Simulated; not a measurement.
Reaction (redistribution): `B[SiH2]C=N` + `C=C(N)[O][GeH3]` → `BC(=C)[O][GeH3]` + `N=C[SiH2]N`

Computed with an electronic-structure code on PBE0-D4/def2-TZVP structures; ΔE is electronic, products minus reactants. CCSD(T)/CBS is the MP2 limit (def2-TZVPP, def2-QZVPP) plus CCSD(T) − MP2 in def2-TZVPP, frozen cores. Functionals use def2-TZVPP. For Ge outer-core shells are correlated without core-valence functions, which leaves a few kJ/mol of doubt a bond. Scalar relativity is left out up to krypton. One conformer a species, not always the lowest.

`B[SiH2]C=N`:

Z-matrix (Å, degrees):
```
Si
C 1 1.897
B 1 2.006 2 112.2
H 1 1.490 2 106.5 3 -127.3
H 1 1.496 2 108.4 3 115.8
N 2 1.268 1 126.1 3 122.7
H 2 1.098 1 118.0 3 -56.3
H 3 1.196 1 119.7 2 40.2
H 3 1.195 1 122.6 2 -141.7
H 6 1.023 2 111.3 1 0.8
```

`C=C(N)[O][GeH3]`:

```xyz
12

C     1.309    0.717   -1.362
C     0.250    0.417   -0.608
N    -0.871   -0.296   -1.040
O     0.190    0.745    0.698
Ge   -0.355   -0.508    1.879
H     2.189    1.150   -0.909
H     1.299    0.540   -2.428
H    -1.743    0.169   -0.821
H    -0.832   -0.550   -2.015
H    -1.885   -0.640    1.838
H     0.103    0.089    3.214
H     0.346   -1.833    1.553
```

`BC(=C)[O][GeH3]`:

Z-matrix (Å, degrees):
```
Ge
O 1 1.793
H 1 1.536 2 109.6
H 1 1.531 2 102.0 3 118.8
H 1 1.536 2 109.6 3 -122.4
C 2 1.360 1 123.6 3 61.0
C 6 1.347 2 117.9 1 -180.0
B 6 1.537 2 124.0 1 0.1
H 7 1.081 6 119.5 2 180.0
H 7 1.086 6 121.8 2 -0.0
H 8 1.198 6 121.9 2 0.1
H 8 1.193 6 118.8 2 -179.9
```

`N=C[SiH2]N`:

Cartesian coordinates in Å:
```
N -1.209 -1.305 -0.520
C -0.281 -1.182 0.339
Si 0.683 0.446 0.444
N 0.202 1.657 -0.668
H -1.647 -2.228 -0.472
H -0.016 -2.002 1.029
H 2.114 0.113 0.212
H 0.510 0.963 1.829
H 0.358 1.477 -1.648
H -0.714 2.063 -0.546
```

```json
{"level": "PBE-D4", "ΔE (kJ/mol)": "-103.7", "difference from CCSD(T)/CBS": "21.3"}
{"level": "PBE0-D4", "ΔE (kJ/mol)": "-107.3", "difference from CCSD(T)/CBS": "17.7"}
{"level": "ωB97X-V", "ΔE (kJ/mol)": "-112.8", "difference from CCSD(T)/CBS": "12.2"}
{"level": "ωB97M-V", "ΔE (kJ/mol)": "-121.5", "difference from CCSD(T)/CBS": "3.5"}
{"level": "PBE0", "ΔE (kJ/mol)": "-106.8", "difference from CCSD(T)/CBS": "18.2"}
{"level": "CCSD/def2-TZVPP", "ΔE (kJ/mol)": "-120.0", "difference from CCSD(T)/CBS": "5.0"}
{"level": "HF/def2-QZVPP", "ΔE (kJ/mol)": "-122.9", "difference from CCSD(T)/CBS": "2.1"}
{"level": "MP2/def2-QZVPP", "ΔE (kJ/mol)": "-131.8", "difference from CCSD(T)/CBS": "-6.8"}
{"level": "HF/CBS(def2)", "ΔE (kJ/mol)": "-123.1", "difference from CCSD(T)/CBS": "1.9"}
{"level": "CCSD/CBS(def2)", "ΔE (kJ/mol)": "-123.8", "difference from CCSD(T)/CBS": "1.2"}
{"level": "CCSD(T)/CBS", "ΔE (kJ/mol)": "-125.0", "difference from CCSD(T)/CBS": "0"}
```

Largest T1 diagnostic among the species: 0.014.

From PBE to PBE0 (25 % exact exchange), in def2-TZVPP and without D4, ΔE moves by −3.7 kJ/mol.

CCSD(T)/CBS has its own doubt, a few kJ/mol and more with outer-core shells, so smaller differences from it don't rank the levels.

Wall times of runs on species here (10 to 12 atoms): PBE-D4/def2-TZVPP single point (4 runs), 2.6 to 3.1 s each on 2 to 4 threads; wB97X-V/def2-TZVPP single point (4 runs), 8 to 11 s each on 2 to 4 threads; B97M-V/def2-TZVPP single point (2 runs), 10 to 11 s each on 2 threads; MP2/def2-QZVPP single point (4 runs), 21 to 39 s each on 2 to 4 threads; PBE0-D4/def2-TZVP relaxation (4 runs), 23 to 77 s each on 2 to 4 threads; CCSD(T)/def2-TZVPP single point (4 runs), 63 s to 7.1 min each on 2 to 4 threads. They ran on various Arm Neoverse and Intel Xeon processors. The hosts were shared with other jobs. The program was a development build.
